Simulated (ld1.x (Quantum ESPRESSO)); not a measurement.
Cutoff test, Cm (Z = 96), ultrasoft

| Property | Result |
| --- | --- |
| Element | curium |
| Generator | ld1.x (Quantum ESPRESSO) 7.5 |
| Type | ultrasoft |
| Functional | PBE |
| Relativity | scalar-relativistic |
| Frozen core | [Xe] 4f14 5d10 |
| Valence charge | 18 |
| Reference configuration | 5f7 6s2 6p6 6d0 7s0 7p0 (charge +3) |
| Partial waves | 6s (bound): rcut 1.70, rcutus 1.85 bohr; 7s (bound, empty): rcut 1.70, rcutus 1.85 bohr; 6p (bound): rcut 2.05, rcutus 2.30 bohr; 7p (bound, empty): rcut 2.05, rcutus 2.30 bohr; 6d (bound, empty): rcut 2.60, rcutus 2.80 bohr; 6d channel at -0.25 Ry: rcut 2.60, rcutus 2.80 bohr; 5f (bound): rcut 1.00, rcutus 1.20 bohr; 5f channel at -1.6 Ry: rcut 1.00, rcutus 1.20 bohr |
| Local potential | all-electron potential smoothed inside 2.12 bohr (lloc = -2) |
| Core correction | none |
| Augmentation charge | PSQ, radius 1.00 bohr |

The pseudo-atom Hamiltonian at the reference potential is diagonalised in spherical Bessel functions j_l(qr) that vanish at 20 bohr, with q² up to the cutoff. All-electron valence levels (Ry): 6s -5.8874, 7s -1.7106, 6p -3.6495, 7p -1.2214, 6d -1.6987, 5f -2.2565.

Task: How do the lowest levels (Ry) of each channel move with the cutoff, and are there ghosts?

Result:

| cutoff (Ry) | s #1 | s #2 | s #3 | p #1 | p #2 | d #1 | f #1 | Σ f·Δε (mRy) |
| --- | --- | --- | --- | --- | --- | --- | --- | --- |
| 8 | -5.8049 | -1.6979 | -0.7774 | -3.5852 | -1.1629 | -1.6839 | -0.7592 | 11032.8 |
| 18 | -5.8871 | -1.7105 | -0.7814 | -3.6491 | -1.2168 | -1.6986 | -0.8780 | 9653.6 |
| 30 | -5.8873 | -1.7106 | -0.7814 | -3.6494 | -1.2213 | -1.6987 | -1.1057 | 8057.3 |
| 50 | -5.8874 | -1.7106 | -0.7815 | -3.6495 | -1.2214 | -1.6987 | -1.8176 | 3073.5 |
| 70 | -5.8874 | -1.7107 | -0.7815 | -3.6495 | -1.2214 | -1.6987 | -2.1929 | 446.2 |
| 110 | -5.8874 | -1.7107 | -0.7815 | -3.6495 | -1.2214 | -1.6987 | -2.2548 | 12.9 |
| 160 | -5.8874 | -1.7107 | -0.7815 | -3.6495 | -1.2214 | -1.6987 | -2.2564 | 1.5 |
| 260 | -5.8874 | -1.7107 | -0.7815 | -3.6495 | -1.2214 | -1.6987 | -2.2566 | 0.3 |
| 400 | -5.8874 | -1.7107 | -0.7815 | -3.6495 | -1.2214 | -1.6987 | -2.2567 | 0.0 |

Result: no extra level below or beside the all-electron valence levels (s, p, d, f tested); 10 mRy is reached at 140 Ry and 1 mRy at 200 Ry.

Test run stopped at test 2 of 7 (negative rho).

Timing: the calculation behind this took 2.5 s on one thread (processor not recorded).
